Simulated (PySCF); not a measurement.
# Basis-set dependence of population analyses: `BC#CC#CC`

C₅H₅B.
Structure used (PBE0-D3(BJ)/def2-SVP), in Å, numbered top down from 1:
```xyz
11
C5H5B angstrom
B     -2.7959    0.5991    2.4961
C     -1.6598    0.3588    1.5503
C     -0.7268    0.1579    0.7706
C      0.3049   -0.0620   -0.0909
C      1.2298   -0.2583   -0.8634
C      2.3227   -0.4943   -1.7812
H     -2.9798    1.7007    2.9570
H     -3.5307   -0.3106    2.7994
H      2.8503   -1.4289   -1.5330
H      1.9443   -0.5879   -2.8117
H      3.0518    0.3309   -1.7604
```

PBE0 throughout (PySCF), one geometry, spherical d and f functions. Isolated species at its PBE0-D3(BJ)/def2-SVP geometry, gas phase. Atoms taken as equivalent share a column and are averaged. The first 7 of 8 kinds of atom are listed.

Mulliken charges (e):

```
        basis  functions      B1      C2      C3      C4      C5      C6   H7/H8
     pcSseg-0         64  +0.192  -0.204  -0.137  -0.113  -0.061  -0.569  +0.028
       6-31G*         94  -0.089  -0.622  +0.593  +0.569  -0.519  -0.628  +0.008
      cc-pVDZ        109  +0.013  -0.408  +0.349  +0.487  -0.594  -0.087  -0.020
     def2-SVP        109  +0.001  -0.314  +0.260  -0.028  -0.153  +0.003  -0.014
  aug-cc-pVDZ        183  -1.336  -0.303  +0.086  +1.945  -1.823  +0.491  +0.400
6-311+G(2d,p)        192  -0.161  +0.301  -0.243  -0.674  +1.091  -0.886  +0.010
    def2-TZVP        216  -0.072  +0.031  -0.082  +0.014  -0.034  -0.428  +0.032
      cc-pVTZ        250  -0.043  -0.553  +0.252  +0.464  -0.241  -0.309  +0.020
     IGLO-III        260  +0.238  -0.185  -0.054  -0.005  -0.056  -0.308  -0.039
```

IAO charges (e):

```
        basis  functions      B1      C2      C3      C4      C5      C6   H7/H8
     pcSseg-0         64  -0.015  -0.115  +0.011  -0.069  +0.026  -0.441  +0.028
       6-31G*         94  +0.010  -0.127  +0.012  -0.068  +0.028  -0.432  +0.021
      cc-pVDZ        109  -0.008  -0.122  +0.010  -0.070  +0.028  -0.432  +0.027
     def2-SVP        109  -0.001  -0.119  +0.010  -0.070  +0.031  -0.424  +0.023
  aug-cc-pVDZ        183  -0.004  -0.123  +0.010  -0.071  +0.026  -0.439  +0.027
6-311+G(2d,p)        192  -0.003  -0.125  +0.010  -0.072  +0.026  -0.442  +0.027
    def2-TZVP        216  -0.003  -0.125  +0.011  -0.071  +0.026  -0.441  +0.027
      cc-pVTZ        250  -0.004  -0.125  +0.011  -0.071  +0.026  -0.443  +0.027
     IGLO-III        260  -0.004  -0.125  +0.011  -0.071  +0.026  -0.443  +0.028
```

Hirshfeld charges (e):

```tsv
basis	functions	B1	C2	C3	C4	C5	C6	H7/H8
pcSseg-0	64	+0.137	-0.096	-0.009	-0.056	+0.002	-0.071	-0.051
6-31G*	94	+0.135	-0.097	-0.011	-0.056	-0.003	-0.067	-0.048
cc-pVDZ	109	+0.134	-0.097	-0.010	-0.057	+0.003	-0.078	-0.048
def2-SVP	109	+0.134	-0.097	-0.009	-0.056	+0.006	-0.084	-0.049
aug-cc-pVDZ	183	+0.137	-0.102	-0.013	-0.054	+0.004	-0.094	-0.046
6-311+G(2d,p)	192	+0.142	-0.104	-0.014	-0.056	+0.002	-0.085	-0.047
def2-TZVP	216	+0.136	-0.101	-0.012	-0.055	+0.004	-0.089	-0.046
cc-pVTZ	250	+0.135	-0.100	-0.011	-0.055	+0.005	-0.090	-0.047
IGLO-III	260	+0.136	-0.102	-0.013	-0.054	+0.004	-0.093	-0.045
```

ESP-fitted charges (e):

```csv
basis,functions,B1,C2,C3,C4,C5,C6,H7/H8
pcSseg-0,64,+0.446,-0.345,+0.200,-0.308,+0.267,-0.647,-0.134
6-31G*,94,+0.339,-0.233,+0.119,-0.265,+0.241,-0.566,-0.110
cc-pVDZ,109,+0.329,-0.257,+0.147,-0.293,+0.240,-0.516,-0.101
def2-SVP,109,+0.329,-0.242,+0.131,-0.281,+0.233,-0.507,-0.102
aug-cc-pVDZ,183,+0.349,-0.277,+0.169,-0.320,+0.273,-0.569,-0.106
"6-311+G(2d,p)",192,+0.346,-0.271,+0.156,-0.306,+0.268,-0.591,-0.104
def2-TZVP,216,+0.344,-0.270,+0.160,-0.308,+0.269,-0.588,-0.104
cc-pVTZ,250,+0.346,-0.269,+0.154,-0.296,+0.253,-0.565,-0.105
IGLO-III,260,+0.354,-0.281,+0.166,-0.306,+0.259,-0.565,-0.106
```

Task: Which scheme is steadiest as the basis changes?

Result: Largest range over the bases for any column: IAO 0.03 e, Hirshfeld 0.03 e, ESP-fitted 0.14 e, Mulliken 2.91 e. IAO and Hirshfeld charges move least and Mulliken charges most, counted in e.

Task: How much do the charges still move between the two largest bases, cc-pVTZ and IGLO-III?

Result: At most, over all atoms: Mulliken 0.469 e, IAO 0.001 e, Hirshfeld 0.004 e, ESP-fitted 0.012 e.

Task: What do the same runs give for the total energy, the frontier levels and the dipole moment?

Result: 
```tsv
basis	energy (Eh)	HOMO (eV)	LUMO (eV)	μ (D)
pcSseg-0	-217.5175	-7.18	-2.61	3.20
6-31G*	-217.9771	-6.79	-2.28	3.19
cc-pVDZ	-217.9926	-6.92	-2.45	3.21
def2-SVP	-217.8227	-7.00	-2.51	3.18
aug-cc-pVDZ	-217.9997	-7.01	-2.55	3.16
6-311+G(2d,p)	-218.0374	-7.04	-2.57	3.17
def2-TZVP	-218.0558	-7.02	-2.55	3.17
cc-pVTZ	-218.0514	-7.01	-2.54	3.20
IGLO-III	-218.0589	-7.03	-2.57	3.17
```

Cost: 9 timed runs behind this (inputs of 11 atoms) took 4.4 to 28 s of wall time each (median 18 s), on one thread of Arm Neoverse V2. Of these: PBE0/pcSseg-0 NMR shielding, 4.4 s; PBE0/def2-SVP NMR shielding, 7.3 s; PBE0/cc-pVDZ NMR shielding, 8.6 s; PBE0/aug-cc-pVDZ NMR shielding, 18 s; PBE0/def2-TZVP NMR shielding, 23 s; PBE0/IGLO-III NMR shielding, 28 s. The times give a sense of scale, and aren't a controlled comparison. The hosts were shared with other jobs, which can slow a run.
